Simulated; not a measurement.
`FB[SeH]` + `C#C[SeH]` → `C#C[Se]BF` + H₂Se  (ligand exchange at a B–Se bond)

Computed with an electronic-structure code on PBE0-D4/def2-TZVP structures; ΔE is electronic, products minus reactants. CCSD(T)/CBS adds triple-zeta CCSD(T) − MP2 to the extrapolated MP2 energy (def2 sets, frozen cores). Functionals use def2-TZVPP. For Se outer-core shells are correlated without core-valence functions, which leaves a few kJ/mol of doubt a bond. Scalar relativity is left out up to krypton. Each species was taken in one conformer, which may not be the lowest.

Question: Is it downhill or uphill in electronic energy at CCSD(T)/CBS, and by how much? (Estimate.)

Answer: the program gave: Nearly level: ΔE = +0.5 kJ/mol.

Question: What do these levels give: r2SCAN-D4, CAM-B3LYP-D4, ωB97M-V, LC-ωPBE, MP2/def2-QZVPP, MP2/CBS(def2)? (Best estimate.)

Answer: The calculation gave: r2SCAN-D4 0.8, CAM-B3LYP-D4 0.4, ωB97M-V 0.9, LC-ωPBE 2.6, MP2/def2-QZVPP -0.2, MP2/CBS(def2) -0.1 kJ/mol.

Largest T1 diagnostic among the species: 0.013.

Leaving LDA and LC-ωPBE aside and taking each functional with its dispersion term where it has one, the values, not all of them listed here, spread over 2.2 kJ/mol, from BLYP-D4 to PBE-QIDH.

Wall times of runs on species here (3 to 7 atoms): BLYP-D4/def2-TZVPP single point (4 runs), 0.5 to 2.9 s each; PBE0-D4/def2-TZVP vibrational analysis (4 runs), 4.5 s to 2.8 min each. They ran on 2 threads of various AMD EPYC and Intel Xeon processors (where recorded). Some hosts were shared with other jobs. The program was a development build.
